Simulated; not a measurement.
Geometry optimisation of `[ZnH][C]1=C[SiH2]1`.

```yaml
crystal:
  periodic: [false, false, false]
  atoms:
    - {symbol: Zn, position_ang: [-0.457195, 2.030255, -0.923209]}
    - {symbol: C, position_ang: [0.061808, 0.395404, -0.060997]}
    - {symbol: C, position_ang: [0.916282, -0.150345, 0.831998]}
    - {symbol: Si, position_ang: [-0.183993, -1.449453, 0.173136]}
    - {symbol: H, position_ang: [-0.936540, 3.299541, -1.660423]}
    - {symbol: H, position_ang: [1.736983, 0.218075, 1.470810]}
    - {symbol: H, position_ang: [-1.337945, -1.975145, 0.974360]}
    - {symbol: H, position_ang: [0.292800, -2.425431, -0.861275]}
basis:
  gaussian: {orbitals: def2-TZVP}
hamiltonian: {xc: pbe0, dispersion: d4}
relax: {f_tol: 0.005, max_steps: 150}
```

```sh
$ dft run in.yaml --threads 4 --pin off --events-out ev --progress --plain --max-ram 10444MiB
```

Shortened log:

```
Functional definition: PBE0
mean field -58422.33762166 eV, -2146.9813075133 hartree, gradient 2.4e-5 eV, S^2 0.000000; 0 other end points of the search recorded, 0 dependent functions left out
relax step   1: F+E_penalty+E_count = -58422.48964131 eV  Δ(F+E_penalty+E_count) = +0.000e0 eV  max|allowed force component| = 6.468e-1 eV/Å  Δτ_max = 0.0000 Å  (30 SCF iters, accepted)
mean field -58422.36710832 eV, -2146.9823911280 hartree, gradient 9.7e-6 eV, S^2 0.000000; 0 other end points of the search recorded, 0 dependent functions left out
relax step   2: F+E_penalty+E_count = -58422.51969283 eV  Δ(F+E_penalty+E_count) = -3.005e-2 eV  max|allowed force component| = 4.000e-1 eV/Å  Δτ_max = 0.0236 Å  (36 SCF iters, accepted)
mean field -58422.37254294 eV, -2146.9825908466 hartree, gradient 2.7e-5 eV, S^2 0.000000; 0 other end points of the search recorded, 0 dependent functions left out
relax step   3: F+E_penalty+E_count = -58422.52557270 eV  Δ(F+E_penalty+E_count) = -5.880e-3 eV  max|allowed force component| = 4.383e-2 eV/Å  Δτ_max = 0.0119 Å  (34 SCF iters, accepted)
mean field -58422.37269211 eV, -2146.9825963285 hartree, gradient 2.7e-5 eV, S^2 0.000000; 0 other end points of the search recorded, 0 dependent functions left out
relax step   4: F+E_penalty+E_count = -58422.52572510 eV  Δ(F+E_penalty+E_count) = -1.524e-4 eV  max|allowed force component| = 2.846e-2 eV/Å  Δτ_max = 0.0037 Å  (35 SCF iters, accepted)
mean field -58422.37281890 eV, -2146.9826009879 hartree, gradient 2.7e-5 eV, S^2 0.000000; 0 other end points of the search recorded, 0 dependent functions left out
relax step   5: F+E_penalty+E_count = -58422.52585526 eV  Δ(F+E_penalty+E_count) = -1.302e-4 eV  max|allowed force component| = 9.448e-3 eV/Å  Δτ_max = 0.0083 Å  (35 SCF iters, accepted)
mean field -58422.37286538 eV, -2146.9826026962 hartree, gradient 2.7e-5 eV, S^2 0.000000; 0 other end points of the search recorded, 0 dependent functions left out
relax step   6: F+E_penalty+E_count = -58422.52589531 eV  Δ(F+E_penalty+E_count) = -4.005e-5 eV  max|allowed force component| = 9.737e-3 eV/Å  Δτ_max = 0.0065 Å  (35 SCF iters, accepted)
mean field -58422.37289794 eV, -2146.9826038928 hartree, gradient 2.7e-5 eV, S^2 0.000000; 0 other end points of the search recorded, 0 dependent functions left out
relax step   7: F+E_penalty+E_count = -58422.52591864 eV  Δ(F+E_penalty+E_count) = -2.333e-5 eV  max|allowed force component| = 5.640e-3 eV/Å  Δτ_max = 0.0062 Å  (35 SCF iters, accepted)
mean field -58422.37290719 eV, -2146.9826042326 hartree, gradient 1.3e-5 eV, S^2 0.000000; 0 other end points of the search recorded, 0 dependent functions left out
relax step   8: F+E_penalty+E_count = -58422.52592231 eV  Δ(F+E_penalty+E_count) = -3.667e-6 eV  max|allowed force component| = 6.910e-4 eV/Å  Δτ_max = 0.0012 Å  (24 SCF iters, accepted)
mean field -58422.37290719 eV, -2146.9826042326 hartree, gradient 1.3e-5 eV, S^2 0.000000; 1 other end points of the search recorded, 0 dependent functions left out
Total energy: -58422.52596009 eV, -2146.9882288230 hartree
Atom 0 at    -0.453508     2.012371    -0.915500 Å, force     0.000241    -0.000679     0.000313 eV/Å
Atom 1 at     0.049955     0.375484    -0.066656 Å, force     0.000027     0.000376     0.000016 eV/Å
Atom 2 at     0.900602    -0.153866     0.818959 Å, force     0.000399     0.000633    -0.000036 eV/Å
Atom 3 at    -0.177179    -1.437779     0.176354 Å, force    -0.000691    -0.000002    -0.000539 eV/Å
Atom 4 at    -0.909621     3.291869    -1.634637 Å, force     0.000043     0.000050     0.000055 eV/Å
Atom 5 at     1.703111     0.233737     1.436803 Å, force    -0.000291    -0.000068    -0.000115 eV/Å
Atom 6 at    -1.312912    -1.967926     0.967611 Å, force     0.000171    -0.000171     0.000118 eV/Å
Atom 7 at     0.291752    -2.410990    -0.838534 Å, force     0.000101    -0.000139     0.000187 eV/Å
Dipole moment:     0.045378     0.091877     0.017775 e Å
```

It took 26 s on 4 threads of an Arm Neoverse V1 on a shared host, with 0.46 GiB of host memory at the peak.
